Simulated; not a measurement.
Values are calculated unless marked as measured or tabulated.
Neutral meitnerium, 109 electrons, occupied as [Rn] 5f14 6d7 7s2 (a chosen configuration; the ground configuration is not known). Code: a radial shooting solver on a logarithmic mesh with Libxc functionals. Model: scalar-relativistic Kohn-Sham, PBEsol, spin-polarised, spherical densities, finite nucleus; open shells are filled with parallel spins first (spin-orbit coupling, left out, can overturn this in heavy ions); Fermi nuclear charge, rms radius 6.02 fm (estimated from 0.836 A^(1/3) + 0.57 fm).

Unscreened Slater integrals over Kohn-Sham orbitals (hartree). They are taken over the spin-up orbitals.

| integral | value |
|---|---|
| F0(6d,6d) | 0.46249 |
| F2(6d,6d) | 0.24041 |
| F4(6d,6d) | 0.15878 |
| F0(6d,7s) | 0.38190 |
| G2(6d,7s) | 0.14087 |
| F0(6d,5f) | 0.58983 |
| F2(6d,5f) | 0.16616 |
| F4(6d,5f) | 0.081232 |
| G1(6d,5f) | 0.059001 |
| G3(6d,5f) | 0.051372 |
| G5(6d,5f) | 0.040939 |
| F0(7s,7s) | 0.34062 |
| F0(7s,5f) | 0.43727 |
| G3(7s,5f) | 0.017760 |
| F0(5f,5f) | 1.1633 |
| F2(5f,5f) | 0.59033 |
| F4(5f,5f) | 0.39227 |
| F6(5f,5f) | 0.29095 |

Derived for the open shells (J is the average intra-shell exchange parameter used in DFT+U). 6d: Racah B = F2/49 - 5 F4/441 = 0.003106 hartree, C = 35 F4/441 = 0.01260 hartree, C/B = 4.06, F4/F2 = 0.660, J = (F2 + F4)/14 = 0.02851 hartree.

The calculation behind this took 0.37 s (wall time) on one thread (processor not recorded).
